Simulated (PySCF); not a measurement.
Molfile (atoms numbered from 1):
```
C9H9PSi
     RDKit          3D

 20 21  0  0  0  0  0  0  0  0999 V2000
    3.5718   -0.4807   -0.5588 Si  0  0  0  0  0  4  0  0  0  0  0  0
    1.8234   -0.2614    0.1316 C   0  0  0  0  0  0  0  0  0  0  0  0
    1.6473   -0.2285    1.5221 C   0  0  0  0  0  0  0  0  0  0  0  0
    0.1778   -0.0203    2.3772 P   0  0  0  0  0  0  0  0  0  0  0  0
   -0.9645    0.1322    1.0298 C   0  0  0  0  0  0  0  0  0  0  0  0
   -2.3227    0.3160    1.3535 C   0  0  0  0  0  0  0  0  0  0  0  0
   -3.2740    0.4447    0.3786 C   0  0  0  0  0  0  0  0  0  0  0  0
   -2.8995    0.3965   -0.9708 C   0  0  0  0  0  0  0  0  0  0  0  0
   -1.5885    0.2180   -1.3138 C   0  0  0  0  0  0  0  0  0  0  0  0
   -0.5815    0.0780   -0.3324 C   0  0  0  0  0  0  0  0  0  0  0  0
    0.7603   -0.1124   -0.7274 C   0  0  0  0  0  0  0  0  0  0  0  0
    4.2142    0.8340   -0.6425 H   0  0  0  0  0  0  0  0  0  0  0  0
    4.3309   -1.3475    0.3442 H   0  0  0  0  0  0  0  0  0  0  0  0
    3.4793   -1.0821   -1.8898 H   0  0  0  0  0  0  0  0  0  0  0  0
    2.5302   -0.3500    2.1397 H   0  0  0  0  0  0  0  0  0  0  0  0
   -2.5985    0.3528    2.3987 H   0  0  0  0  0  0  0  0  0  0  0  0
   -4.3122    0.5837    0.6415 H   0  0  0  0  0  0  0  0  0  0  0  0
   -3.6538    0.5006   -1.7372 H   0  0  0  0  0  0  0  0  0  0  0  0
   -1.2960    0.1801   -2.3541 H   0  0  0  0  0  0  0  0  0  0  0  0
    0.9507   -0.1431   -1.7930 H   0  0  0  0  0  0  0  0  0  0  0  0
  1  2  1  0
  2  3  1  0
  3  4  2  0
  4  5  1  0
  5  6  2  0
  6  7  1  0
  7  8  2  0
  8  9  1  0
  9 10  2  0
 10 11  1  0
 11  2  2  0
 10  5  1  0
  1 12  1  0
  1 13  1  0
  1 14  1  0
  3 15  1  0
  6 16  1  0
  7 17  1  0
  8 18  1  0
  9 19  1  0
 11 20  1  0
M  END
```

PySCF calculation with geometry: GFN2-xTB and GIAO PBE0/pcSseg-1 shieldings; fast rotation and ring inversion assumed for equivalent nuclei, a single conformation, relativity neglected, isolated molecule.

References, each an isolated molecule treated in the same way: ¹³C, ¹H, ²⁹Si against TMS; H3PO4 for ³¹P.

```tsv
atoms	nucleus	count	Hirshfeld charge	δ (ppm)
C9	¹³C	1	-0.04	138.3
Si1	²⁹Si	1	0.31	?
P4	³¹P	1	0.09	234.9
C8	¹³C	1	-0.04	134.5
C10	¹³C	1	0.00	137.3
H20	¹H	1	0.05	8.48
C11	¹³C	1	-0.04	?
H15	¹H	1	0.04	?
H18	¹H	1	0.05	8.08
C7	¹³C	1	-0.04	130.3
H19	¹H	1	0.05	8.31
H17	¹H	1	0.05	7.91
C5	¹³C	1	-0.06	160.5
C3	¹³C	1	-0.11	?
C6	¹³C	1	-0.05	?
H16	¹H	1	0.05	8.72
C2	¹³C	1	-0.09	?
H12/H13/H14	¹H	3	-0.07	4.76
```

Task: Fill in the missing shifts.

Result: 
- C3: 175.8 ppm, aromatic CH
- C11: 144.7 ppm, aromatic CH
- C6: 140.5 ppm, aromatic CH
- C2: 136.2 ppm, substituted aromatic carbon
- H15: 9.79 ppm, hydrogen on an aromatic CH; the ring current deshields protons in the ring plane
- Si1: -63.7 ppm, silicon bonded to C, 3 H

Shifts are as computed. Against solution values, carbons near 30 ppm lie about +3 ppm off and those near 130 ppm about +5 ppm. Of 1211 compounds with measured shifts, 218 miss one by over three times the rms of a fit or turn the order of signals round; such compounds aren't used in these exercises. Experimental scales use liquid or dissolved standards, which lie at an offset from isolated H3PO4.

Time and hardware: the PBE0/pcSseg-1 NMR shielding run behind this (20 atoms in its input) needed 55 s on one thread of Arm Neoverse V2, with a peak memory of 1.1 GiB. The host was shared with other jobs.
